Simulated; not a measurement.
Po44+, 40 electrons, occupied as [Kr] 4d4.

Calculated with a radial shooting solver on a logarithmic mesh with Libxc functionals: non-relativistic Kohn-Sham, LDA (Slater exchange, Perdew-Wang correlation), spin-unpolarised, spherical densities, point nucleus; relativity is left out, which matters for an element this heavy.

Energy parts (eV):
total: -527621.39
kinetic: 527517.64
electron-nucleus: -1163541.94
Hartree: 116079.56
exchange-correlation: -7676.66

Orbitals (lengths in bohr, moments of r in powers of bohr):
orbital,occ.,eigenvalue (eV),<r^4>
1s,2,-85101.94,4.743e-07
2s,2,-16157.03,0.00007518
2p,6,-15655.35,0.00004685
3s,2,-5405.270,0.002349
3p,6,-5171.080,0.002044
3d,10,-4738.536,0.001315
4s,2,-2516.286,0.03298
4p,6,-2411.187,0.03246
4d,4,-2223.498,0.02990

The highest occupied level is 4d at -2223.5 eV. Virial ratio -V/T = 2.00020. The electron density at the nucleus is 4.262e+05 e/bohr^3.

Cost: the run behind this took 0.07 s of wall time on one thread (processor not recorded).
